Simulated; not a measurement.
Ru IV, 41 electrons, occupied as [Kr] 4d4.5 4f0.5 (fractional occupations, a model configuration). All-electron calculation, Dirac Kohn-Sham, PBE, spin-unpolarised, spherical densities, point nucleus; open shells fill j = l - 1/2 first. Program: a radial shooting solver on a logarithmic mesh with Libxc functionals.

Unscreened Slater integrals over Kohn-Sham orbitals (hartree). Large and small components are both included. Empty in this configuration: 5s1/2.

F0(4f5/2,4f5/2): 0.23152
F2(4f5/2,4f5/2): 0.11541
F4(4f5/2,4f5/2): 0.073923
F0(4f5/2,4d5/2): 0.30218
F2(4f5/2,4d5/2): 0.084490
F4(4f5/2,4d5/2): 0.042958
G1(4f5/2,4d5/2): 0.073338
G3(4f5/2,4d5/2): 0.042445
G5(4f5/2,4d5/2): 0.029110
F0(4f5/2,4d3/2): 0.30240
F2(4f5/2,4d3/2): 0.083798
G1(4f5/2,4d3/2): 0.072336
G3(4f5/2,4d3/2): 0.041854
F0(4f5/2,4p3/2): 0.30767
F2(4f5/2,4p3/2): 0.065415
G2(4f5/2,4p3/2): 0.032265
G4(4f5/2,4p3/2): 0.021076
F0(4f5/2,5s1/2): 0.27524
G3(4f5/2,5s1/2): 0.085263
F0(4d5/2,4d5/2): 0.63870
F2(4d5/2,4d5/2): 0.32333
F4(4d5/2,4d5/2): 0.21270
F0(4d5/2,4d3/2): 0.64134
F2(4d5/2,4d3/2): 0.32462
G2(4d5/2,4d3/2): 0.32448
G4(4d5/2,4d3/2): 0.21347
F0(4d5/2,4p3/2): 0.70895
F2(4d5/2,4p3/2): 0.35340
G1(4d5/2,4p3/2): 0.44421
G3(4d5/2,4p3/2): 0.27253
F0(4d5/2,5s1/2): 0.42912
G2(4d5/2,5s1/2): 0.078018
F0(4d3/2,4d3/2): 0.64403
F2(4d3/2,4d3/2): 0.32596
F0(4d3/2,4p3/2): 0.71265
F2(4d3/2,4p3/2): 0.35615
G1(4d3/2,4p3/2): 0.44859
G3(4d3/2,4p3/2): 0.27530
F0(4d3/2,5s1/2): 0.42979
G2(4d3/2,5s1/2): 0.076445
F0(4p3/2,4p3/2): 0.80925
F2(4p3/2,4p3/2): 0.42628
F0(4p3/2,5s1/2): 0.44585
G1(4p3/2,5s1/2): 0.036087
F0(5s1/2,5s1/2): 0.36055

Run time: the run behind this needed 0.12 s on one thread (processor not recorded).
